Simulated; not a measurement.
The structure below was handed to an optimiser as a first guess. C2H8Al2, drawn as [CH3][AlH][AlH][CH3].

```xyz
12

Al    -1.2502    -0.8619     0.6468
Al     1.1501    -1.1798     0.0989
C      2.1734     0.3230    -0.7110
C     -2.1139     0.8907     0.2677
H     -2.0959    -2.0500     1.2972
H      1.8691    -2.5750     0.3921
H      3.2214     0.0050    -0.8872
H      2.1599     1.1914    -0.0209
H      1.7052     0.6095    -1.6750
H     -1.5925     1.6883     0.8357
H     -3.1794     0.8525     0.5740
H     -2.0472     1.1064    -0.8184
```
Charge 0, spin multiplicity 1.

Calculation: PBE0/def2-TZVP, restricted.

After 8 energy evaluations the energy has fallen by 0.146 eV and the intended bonds are there. The end point (C2v): saddle of order 3, 65i, 52i, 41i cm⁻¹. The lowest imaginary mode moves mainly H6, H5, H7, H11, H8. The symmetry of the start probably held the run here.
Pushed off the saddle, the structure relaxes by a further 0.057 eV and now the bonds are those of the previous point (now against before: another conformation, C–Al–Al–C torsions 91° against 0°). The end point (C2): minimum.

Final geometry:
```xyz
12

Al    -1.1128    -0.3592     0.9028
Al     1.0488    -0.9501    -0.4244
C      2.6741     0.1518    -0.4796
C     -2.6347     0.6544     0.1850
H     -1.2737    -0.8379     2.4245
H      1.1198    -2.3068    -1.2758
H      3.5345    -0.4318    -0.1324
H      2.6244     1.0656     0.1156
H      2.8966     0.4353    -1.5149
H     -2.8004     1.5544     0.7885
H     -3.5523     0.0606     0.2661
H     -2.5244     0.9637    -0.8562
```

Another start of this set ends 0.192 eV lower at this level ([CH3][AlH][CH2][AlH2]; C1). Bonds are judged by distance (1.2 times the sum of covalent radii, 1.32 for bridging hydrogen, 1.5 where pieces are held stiffly; atoms across a flat four-ring of two O, N, S or halogen bridges, and doubly bridged s-block atoms, are not joined).
